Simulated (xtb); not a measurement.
BrPb (SMILES [Br][Pb]), doublet, geometry from GFN2-xTB (such geometries of metal compounds can be far from the true shape) (the spin is typed, not shown lowest).

Input for xtb:
```
$ xtb mol.xyz --gfn 1 --uhf 1 --etemp 5000 --json

# file mol.xyz
2

Pb    -0.00000000    -0.00000000    -0.78589737
Br     0.00000000     0.00000000     1.84124527
```

Task: What does this run give for the total energy (a free energy at this electronic temperature), partial charges in atom order, dipole moment?

Result: 
The total energy (a free energy at this electronic temperature) comes out as -5.5139 Eh and the partial charges in atom order is Pb1 0.27, Br2 -0.27. The dipole moment is 4.40 D.
